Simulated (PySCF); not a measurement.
# Badger's rule along the second period: bonds to At

CCSD(T) in PySCF with def2-SVPD on every atom (core potentials on At), for the lowest determinant that a PBE0 search found; no spin–orbit coupling. Badger's rule says that Re = d + c·k^(−1/3) for bonds between atoms of fixed rows.

| molecule | state (unpaired electrons) | Re (Å) | k (mdyn/Å) |
| --- | --- | --- | --- |
| AtF | singlet (closed shell) | 2.060 | 3.25 |
| AtN | triplet (π ↑↑) | 2.160 | ? |
| AtC | doublet (π ↑) | 2.179 | ? |
| BAt | singlet (closed shell) | 2.250 | ? |
| BeAt | doublet (σ ↑) | 2.338 | ? |
| LiAt | singlet (closed shell) | 2.529 | 0.786 |

Fix c and d from AtF and LiAt.

c = (2.529 − 2.06)/(0.786^(−1/3) − 3.25^(−1/3)) = 1.148, d = 2.06 − c·3.25^(−1/3) = 1.285 Å.

Predict k of the others and set the computed values beside them.



```tsv
molecule	k by the rule	k computed	difference (%)
AtN	2.26	1.87	21
AtC	2.12	2.05	3
BAt	1.68	1.71	-2
BeAt	1.30	1.43	-10
```

The rule misses by 9 % on average, well for two fitted constants.

Correlated steps freeze the inner cores (4 to 5 orbitals); shallow outer-core shells are correlated. UHF and ROHF references stand side by side, which adds small steps between rows. Spin–orbit coupling is left out, which matters for elements this heavy, above all for dissociation energies. The CCSD T1 diagnostic is raised in BAt, a sign that a single reference may not be enough there. States were picked by a PBE0 search and need not be the measured ground states.
